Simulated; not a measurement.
Problem. These are the eigenvalues of the occupied orbitals of an atom or ion with whole-number occupations (hartree). Calculated with a radial shooting solver on a logarithmic mesh with Libxc functionals: scalar-relativistic Kohn-Sham, PBE, spin-unpolarised, spherical densities, finite nucleus; Fermi nuclear charge, rms radius of each element as measured or else 0.836 A^(1/3) + 0.57 fm.

| orbital | eigenvalue |
|---|---|
| 1s | -5294.998 |
| 2s | -1067.625 |
| 2p | -869.1336 |
| 3s | -316.1028 |
| 3p | -261.9222 |
| 3d | -221.0413 |
| 4s | -121.3472 |
| 4p | -103.3160 |
| 4d | -87.50676 |
| 4f | -71.90089 |

Which element is it, and in what charge state? The configuration may be excited.

Solution. Z = 100, fermium, charge +41: Fm41+ in [Kr] 4d10 4f13. The list shows which subshells hold electrons but not how many an open one holds; the 1s level, -5295 hartree, gives Z - s = 102.9 by -(Z - s)^2/2, which with screening and relativity narrows Z to a few neighbours, and the depths of the outer levels then fix element, charge and occupations together.

Run time: the run behind this took 0.11 s of wall time on one thread (processor not recorded).
